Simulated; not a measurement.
Here is a job for the program.
Input:
```yaml
crystal:
  periodic: [false, false, false]
  atoms:
    - {symbol: S, position_ang: [-0.00035523, -0.00209154, 0.10204772]}
    - {symbol: H, position_ang: [-0.03705710, 0.97315096, -0.79691824]}
    - {symbol: H, position_ang: [0.04274080, -0.93968637, -0.83584535]}
basis:
  gaussian:
    orbitals: def2-SVPD
magnetization: {spin_polarized: false}
correlation: {method: mp2}
```

What does this run give for the number of basis functions, MP2 correlation energy?


- number of basis functions: 43
- MP2 correlation energy: -0.1537 Eh
